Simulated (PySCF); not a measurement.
A species of formula C3H8OSiTe has this rotational fingerprint, computed with PBE0-D3(BJ)/def2-SVP geometry optimisation, gas phase, def2 core potentials past Kr in PySCF 2.14.0:

| Item | Value |
| --- | --- |
| Rotational constants | A = 2283, B = 960.7, C = 751.7 MHz |
| Dipole components | \|μa\| = 1.97 D, \|μb\| = 1.12 D, \|μc\| = 0.84 D |
| Inertial defect | -75.10 u·Å² |
| κ | -0.73 |

Question: Which structure is it? (One computed conformer of each.)
A. `[OH:1][Si@H:2]([TeH:3])[CH:4]1[CH2:5][CH2:6]1` with H–O1–Si2–Te3 72°, O1–Si2–Te3–H -169°, O1–Si2–C4–C5 147°
B. `[SiH3:1][O:2][C@@H:3]1[CH2:4][CH2:5][Te:6]1` with Si1–O2–C3–C4 171°, O2–C3–C4–C5 -149°, C3–C4–C5–Te6 26°, C4–C5–Te6–C3 -18°, O2–C3–Te6–C5 137°
C. `[CH2:1]=[CH:2][Te:3][CH2:4][O:5][SiH3:6]` with C1–C2–Te3–C4 150°, C2–Te3–C4–O5 59°, Te3–C4–O5–Si6 -168°

Answer: A. It is O[Si@H]([TeH])C1CC1, an asymmetric top, point group C1. The candidates at the same level (rigid rotor, commonest isotopes):

```csv
SMILES,A (MHz),B (MHz),C (MHz),μa (D),μb (D),μc (D),Δ (u·Å²),point group,rotor
O[Si@H]([TeH])C1CC1,2283,960.7,751.7,1.97,1.12,0.84,-75.10,C1,asymmetric top
C=C[Te]CO[SiH3],2798,743.6,605.7,1.10,0.08,1.00,-25.86,C1,asymmetric top
[SiH3]O[C@@H]1CC[Te]1,2781,994.6,757.9,0.55,0.86,0.66,-23.10,C1,asymmetric top
```

`[SiH3]O[C@@H]1CC[Te]1` has A 22 % too high; `C=C[Te]CO[SiH3]` has B 23 % too low. No structure here is proved a minimum.

Timing: 3 timed runs behind this (PBE0-D3(BJ)/def2-SVP geometry optimisation; inputs of 14 atoms) took 96 s to 4.1 min of wall time each, on one thread of Arm Neoverse N1 or Arm Neoverse V1. The hosts were shared, so the times are rough.
